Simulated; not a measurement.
Reactions of BClH4SeSi (`[SiH3][Se]BCl`).

Computed with an electronic-structure code on PBE0-D4/def2-TZVP structures; ΔE is electronic, products minus reactants. CCSD(T)/CBS is the MP2 limit (def2-TZVPP, def2-QZVPP) plus CCSD(T) − MP2 in def2-TZVPP, frozen cores. This one scheme is used for every species. Functionals use def2-TZVPP. Elements past krypton have def2 core potentials. For Br, In, Se, Te outer-core shells are correlated without core-valence functions, which leaves a few kJ/mol of doubt a bond. Scalar relativity is left out up to krypton. One conformer a species, not always the lowest.

```json
{"reaction": "`[SiH3][Se]BCl` + `C=CCC` → `CC[Se][SiH3]` + `C=CBCl`", "PBE0-D4 (kJ/mol)": "60", "MP2/CBS(def2) (kJ/mol)": "61"}
{"reaction": "`[SiH3][Se]BCl` + `O[SiH]` → `[SiH]O[SiH3]` + `ClB[SeH]`", "PBE0-D4 (kJ/mol)": "-27", "MP2/CBS(def2) (kJ/mol)": "-31"}
{"reaction": "`[SiH3][Se]BCl` + `NC[SiH](N)F` → `N[SiH](F)BCl` + `NC[Se][SiH3]`", "PBE0-D4 (kJ/mol)": "131", "MP2/CBS(def2) (kJ/mol)": "142"}
{"reaction": "`[SiH3][Se]BCl` + `NCNCO` → `OCNBCl` + `NC[Se][SiH3]`", "PBE0-D4 (kJ/mol)": "-63", "MP2/CBS(def2) (kJ/mol)": "-65"}
{"reaction": "`[SiH3][Se]BCl` + NH₃ → `NBCl` + `[SiH3][SeH]`", "PBE0-D4 (kJ/mol)": "-62", "MP2/CBS(def2) (kJ/mol)": "-54"}
{"reaction": "`[SiH3][Se]BCl` + `O[SiH2][SeH]` → `ClB[SeH]` + `O[SiH2][Se][SiH3]`", "PBE0-D4 (kJ/mol)": "-10", "MP2/CBS(def2) (kJ/mol)": "-10"}
{"reaction": "`[SiH3][Se]BCl` + H₂Te → `ClB[TeH]` + `[SiH3][SeH]`", "PBE0-D4 (kJ/mol)": "12", "MP2/CBS(def2) (kJ/mol)": "11"}
{"reaction": "`[SiH3][Se]BCl` + `[OH][InH2]` → `[SiH3][O][InH2]` + `ClB[SeH]`", "PBE0-D4 (kJ/mol)": "-39", "MP2/CBS(def2) (kJ/mol)": "-45"}
{"reaction": "`[SiH3][Se]BCl` + `[AlH2][Br]` → `[SiH3][AlH][Br]` + `ClB[SeH]`", "PBE0-D4 (kJ/mol)": "40", "MP2/CBS(def2) (kJ/mol)": "62"}
{"reaction": "`[SiH3][Se]BCl` + `CCO` → `CCOBCl` + `[SiH3][SeH]`", "PBE0-D4 (kJ/mol)": "-70", "MP2/CBS(def2) (kJ/mol)": "-66"}
```

**Question.** Give the CCSD(T)/CBS values in the same order. (Best estimate.)

**Answer.** The calculation gave: 59, -35, 135, -63, -59, -9, 12, -49, 50, -72 kJ/mol.

Largest T1 diagnostic: 0.017, for `[OH][InH2]`.

Wall-clock times of runs on species here (3 to 13 atoms): PBE0-D4/def2-TZVPP single point (25 runs), 0.25 to 6.5 s each; MP2/def2-QZVPP single point (20 runs), 7.5 to 44 s each; PBE0-D4/def2-TZVP relaxation (24 runs), 1.4 to 81 s each; PBE0-D4/def2-TZVP vibrational analysis (20 runs), 1.5 s to 3.4 min each. They ran on 2 to 4 threads of various AMD EPYC, Arm Neoverse and Intel Xeon processors (where recorded). Some hosts were shared, and the program was a development build.
